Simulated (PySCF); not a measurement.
Molecule: SMILES FCc1c[o+]cc(F)c1, [C$_{6}$H$_{5}$F$_{2}$O]+.

Cartesian coordinates in Å; atom numbers follow the order of the lines, from 1:
```xyz
14

F    -2.8084   -0.6995    0.0941
C    -2.0470    0.4109   -0.0745
C    -0.5943    0.0564   -0.0139
C    -0.1978   -1.2643    0.1928
O     1.0562   -1.6131    0.2529
C     2.0247   -0.7524    0.1237
C     1.7411    0.5948   -0.0873
F     2.7211    1.4532   -0.2164
C     0.4130    1.0142   -0.1586
H    -2.3073    0.8485   -1.0479
H    -2.3142    1.1215    0.7194
H    -0.9067   -2.0778    0.3155
H     3.0310   -1.1526    0.1909
H     0.1880    2.0597   -0.3228
```

Total charge +1.

Frames of a GFN2-xTB Langevin trajectory at 300 K; GIAO PBE0/pcSseg-1 shieldings in PySCF 2.14.0 with density-fitted response routines, gas phase, non-relativistic; equivalent atoms averaged within each frame.

δ = σ(ref) − σ, references computed at the same level: $^{19}$F (170.95 ppm) against CFCl3; TMS for $^{13}$C (186.93 ppm) and $^{1}$H (31.72 ppm); $^{17}$O (336.08 ppm) vs H2O. The references are static minima.

How do the shifts (ppm) fluctuate along the trajectory?

Answers


```csv
time (fs),F8,F1,C7,C4,C6,C3,C9,C2,O5,H12
250,-102.8,-239.1,175.8,170.9,167.9,165.7,144.5,88.5,367.9,10.67
425,-120.0,-267.9,165.9,181.8,161.5,162.2,146.4,79.8,370.4,10.42
625,-105.2,-270.0,174.5,171.9,162.8,150.4,146.6,79.3,354.8,10.61
800,-109.5,-267.1,168.5,161.9,165.9,147.5,145.8,82.2,346.3,9.83
1000,-103.6,-259.5,175.9,173.8,163.1,164.5,166.4,84.7,356.0,10.54
mean of frames,-108.2,-260.7,172.1,172.1,164.3,158.1,149.9,82.9,359.1,10.41
standard deviation,7.1,12.7,4.6,7.1,2.6,8.5,9.2,3.8,10.0,0.34
```

5 frames give an uncertainty of the mean of about the standard deviation over 2.2 at best, since frames this close in time may not be independent; classical motion lacks zero-point vibration, and the reference would need the same averaging.

Time and hardware: 5 timed runs behind this (PBE0/pcSseg-1 NMR shielding; inputs of 14 atoms) took 20 to 24 s of wall time each (median 21 s), on one thread of Intel Xeon Platinum 8581C. The hosts were shared with other jobs, which can slow a run.
